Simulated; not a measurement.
A run on CH8BInSi, SMILES `[BH2][In]([CH3])[SiH3]` with other settings.

```yaml
crystal:
  periodic: [false, false, false]
  atoms:
    - {symbol: B, position_ang: [-1.321828, 2.198531, -0.254718]}
    - {symbol: In, position_ang: [-0.221178, 0.297451, 0.142393]}
    - {symbol: C, position_ang: [0.072288, -0.626089, 2.077044]}
    - {symbol: Si, position_ang: [0.889024, -1.026157, -1.794965]}
    - {symbol: H, position_ang: [-0.767444, 3.260637, -0.271122]}
    - {symbol: H, position_ang: [-2.493561, 2.211108, -0.504777]}
    - {symbol: H, position_ang: [-0.412538, -1.605068, 2.079290]}
    - {symbol: H, position_ang: [1.139627, -0.784769, 2.244629]}
    - {symbol: H, position_ang: [-0.333511, -0.025598, 2.890436]}
    - {symbol: H, position_ang: [0.977288, -2.487429, -1.509014]}
    - {symbol: H, position_ang: [2.286197, -0.539177, -1.998494]}
    - {symbol: H, position_ang: [0.185638, -0.873461, -3.100703]}
basis:
  gaussian: {orbitals: def2-TZVPP, fitting: {mean_field: def2-universal-jkfit}, nuclear_model: gaussian, point_charges: [{charge: -1.00, position_ang: [6.127, -0.396, 0.284]}]}
total_charge: 1
magnetization: {spin_polarized: false, initial_magnetization: 1}
hamiltonian: {xc: {name: rPW86-PBE}, pseudopotentials: {relativity: scalar}}
output: {forces: true}
```

```sh
$ dft run in.yaml --threads 4 --pin off --events-out ev --progress --plain --max-ram 10444MiB
```

It prints (some lines left out):

```
Functional definition: rPW86-PBE
640 factors; integrals over basis functions are off by at most 1.1e0 eV
mean field evaluation 1: about -14902.4327 eV, gradient 9.0e1 eV
mean field evaluation 2: about -14902.4338 eV, gradient 9.0e1 eV
mean field evaluation 4: about -14913.4947 eV, gradient 5.0e1 eV
mean field evaluation 8: about -14922.5391 eV, gradient 4.4e0 eV
mean field evaluation 16: about -14922.6238 eV, gradient 2.0e-1 eV
mean field evaluation 32: about -14922.4969 eV, gradient 7.3e-1 eV
mean field -14922.62422901 eV, -548.3963254981 hartree, gradient 1.2e-5 eV, S^2 0.750000; 4 other end points of the search recorded, 0 dependent functions left out
reference -14922.62437738 eV, -548.3963309506 hartree; 27, 26 occupied and 239, 240 virtual orbitals, 640 factors
Total energy: -14922.62437738 eV, -548.3963309506 hartree
Relativity: scalar
Atom 0 at    -1.321828     2.198531    -0.254718 Å, force    -0.570780     1.196136    -1.111813 eV/Å
Atom 1 at    -0.221178     0.297451     0.142393 Å, force    -0.006850     0.092408     1.489364 eV/Å
Atom 2 at     0.072288    -0.626089     2.077044 Å, force     0.244857    -0.539325    -0.024969 eV/Å
Atom 3 at     0.889024    -1.026157    -1.794965 Å, force     1.269481    -1.079555    -2.021543 eV/Å
Atom 4 at    -0.767444     3.260637    -0.271122 Å, force     0.295753    -0.329575     0.283514 eV/Å
Atom 5 at    -2.493561     2.211108    -0.504777 Å, force     0.083192    -0.430566     0.253450 eV/Å
Atom 6 at    -0.412538    -1.605068     2.079290 Å, force    -0.068946    -0.051280    -0.013499 eV/Å
Atom 7 at     1.139627    -0.784769     2.244629 Å, force     0.111466     0.055429    -0.034708 eV/Å
Atom 8 at    -0.333511    -0.025598     2.890436 Å, force    -0.131492     0.274425    -0.052702 eV/Å
Atom 9 at     0.977288    -2.487429    -1.509014 Å, force    -0.364001     0.145546     0.520898 eV/Å
Atom 10 at     2.286197    -0.539177    -1.998494 Å, force    -0.119127     0.406098     0.487201 eV/Å
Atom 11 at     0.185638    -0.873461    -3.100703 Å, force    -0.364625     0.249815     0.283819 eV/Å
Dipole moment:     0.274879    -0.000267    -0.203724 e Å
```

It took 12 s on 4 threads of an Intel Xeon Platinum 8488C on a shared host, with 0.69 GiB of host memory at the peak.
